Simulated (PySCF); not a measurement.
Al(H)2(OH)(OH2) (AlH₅O₂), SMILES O.[AlH2][OH] (of its parts, which are bonded in the computed structure), neutral, multiplicity 1. Atoms are numbered in the order given.

```xyz
8

Al     0.6262    -0.3892    -0.1367
H      1.1987    -1.0882     1.1778
H      1.5962    -0.0014    -1.3348
O     -1.0392    -0.7095    -0.5368
H     -1.3260    -1.0531    -1.3826
O     -0.0444     1.3008     0.6856
H     -0.9848     1.1338     0.4791
H      0.0442     1.3378     1.6472
```

The structure is a stationary point at r2SCAN-D4/def2-TZVP.

All values below come from C-PCM-ωB97X/def2-SVP in PySCF 2.14.0.

The values are the electrostatic part of the solvation free energy, E(continuum) − E(gas) at the gas-phase geometry, in a cavity of scaled van der Waals radii (PySCF's table); cavitation and dispersion terms are not included. A continuum can't describe solvent molecules that bind to the metal. In vacuum the orbital gap is 12.26 eV. The dipole moment in vacuum is 3.09 D.

```
solvent              ε  ΔG(elec) (kcal/mol)  dipole (D)  gap (eV)
---------------  -----  -------------------  ----------  --------
water            78.36                -12.4        3.66     12.90
1-octanol         9.86                -11.2        3.60     12.86
tetrahydrofuran   7.43                -10.7        3.58     12.84
```
